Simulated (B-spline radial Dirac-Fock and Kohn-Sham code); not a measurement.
## Energy-loss ionisation edge O1 (5s) of Og

System: the free oganesson atom, [Rn] 5f14 6d10 7s2 7p6 (predicted ground configuration). These are calculated numbers from a radial atomic solver; the model is the first Born approximation with generalised oscillator strengths from a Dirac-Hartree-Slater potential (longitudinal and transverse terms; continuum final states only, so no white lines or fine structure). The edge is taken at 1046.9 eV (orbital energy of the model).

Edge shape dσ/dE in barn per eV:

```
E − edge (eV)  60 kV, 10 mrad  100 kV, 20 mrad  120 kV, 100 mrad
            1           0.258            0.620              2.08
            3           0.267            0.641              2.22
            6           0.276            0.659              2.62
           10           0.280            0.668              2.99
           15           0.278            0.665              2.71
           20           0.273            0.653              2.61
           30           0.259            0.625              2.91
           40           0.246            0.601              5.94
           50           0.236            0.577              4.18
           65           0.223            0.548              3.08
           80           0.210            0.522              2.73
          100           0.194            0.487              2.45
          125           0.175            0.447              2.20
          150           0.160            0.412              2.00
          200           0.133            0.353              1.69
          250           0.111            0.304              1.45
          300          0.0942            0.264              1.27
```

For the first setting the maximum lies 10 eV above the edge. The intensity 300 eV above the edge is 34 % of the maximum.
